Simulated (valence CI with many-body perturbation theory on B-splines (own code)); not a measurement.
**Ladder of approximations for Sg II**

Computed by relativistic CI+MBPT: five valence electrons over a frozen Dirac-Fock core [Rn] 5f14, radial functions for each j: 7 s, 7 p, 8 d, 6 f, 4 g, 1 h, with the one-electron correlation potential Σ1, the two-electron term Σ2, the three-electron term Σ3, Breit, model QED; selected CI, second order for the rest, scaled by the run's own slope (own B-spline code, finite nucleus).

With an open or low-lying d shell, typical errors are a few hundred cm⁻¹, and configurations can be misplaced against each other by 1,000 to 3,000. Among the levels kept, up to 1300 cm⁻¹ of a level comes from second order outside the variational space, and about a tenth of that is noise between levels of different J, which matters for small intervals.

Each rung adds one term. CI alone is the Dirac-Coulomb CI over the frozen core; QED comes last and gives the full result, which names the levels. Energies are above 6d3 7s2 4F_3/2 on the same rung, in cm⁻¹. A blank means that the level has no clear partner on that rung.

Names give the largest LS component (configuration and term), which can be under half, so a name can repeat, a term be missing and a line seem to break the LS rules; names also repeat where a configuration has a term twice. Letters in brackets count levels of one name in rising energy.

| Level | CI alone | Σ1 | Σ2 | Σ3 | Breit | QED | Full |
| --- | --- | --- | --- | --- | --- | --- | --- |
| 6d4 7s 4P_1/2 [a] | 8128 | -64 | -2860 | +114 | -154 | -234 | 4930 |
| 6d3 7s2 4F_5/2 | 5666 | +1501 | -74 | -8.9 | -107 | +27 | 7003 |
| 6d3 7s2 4P_3/2 |  |  | -991 | +89 | -178 | -141 | 8589 |
| 6d3 7s2 4F_7/2 | 9185 | +1932 | +151 | -24 | -146 | +24 | 11121 |
| 6d4 7s 6D_3/2 |  |  | -3360 | +37 | -211 | -133 | 12747 |
| 6d4 7s 6D_1/2 | 14993 | +422 | -2079 | +37 | -201 | -101 | 13072 |
| 6d3 7s2 2G_9/2 [a] | 10992 | +1924 | +406 | -39 | -150 | +18 | 13150 |
| 6d4 7s 6D_5/2 |  |  |  | +73 | -306 | -244 | 14591 |
| 6d3 7s2 4P_5/2 |  |  |  | +70 | -238 | -47 | 17076 |
| 6d4 7s 6D_7/2 | 21080 |  |  | +39 | -320 | -237 | 17371 |
| 6d4 7s 6D_9/2 |  |  |  | +1.2 | -284 | -188 | 18345 |
| 6d3 7s2 2G_7/2 | 16117 |  |  | -22 | -215 | +3.3 | 19199 |
| 6d3 7s2 2D_3/2 [a] | 18444 | +2701 | -333 | +30 | -249 | +1.6 | 20596 |
| 6d3 7s2 2P_1/2 | 19369 | +2797 | -363 | +31 | -227 | -58 | 21549 |
| 6d3 7s2 2D_5/2 | 20303 | +2686 | -867 | +71 | -243 | -58 | 21891 |
| 6d3 7s2 4F_9/2 |  |  |  | -56 | -280 | -4.9 | 22722 |
| 6d3 7s2 2F_5/2 |  |  | -994 | +28 | -255 | -136 | 24831 |
| 6d4 7s 4H_7/2 | 28704 |  |  | -87 | -274 | -263 | 25419 |
| 6d4 7s 4P_1/2 [b] | 27737 | +322 | -2003 | -160 | -222 | -226 | 25447 |

The middle columns are the shifts that each term adds.

Q: How does the ionisation energy move along the ladder, and which term matters most?

A: CI alone 16.327, + Σ1 17.056, + Σ2 16.784, + Σ3 16.755, + Breit 16.738, + QED 16.713 eV. The largest step is Σ1, 0.729 eV. NIST lists 17.1 ± 0.5 eV (semi-empirical).

The run behind this took 15 min of wall time on one thread of Intel Xeon at 2.3 GHz. The host was shared with other jobs.
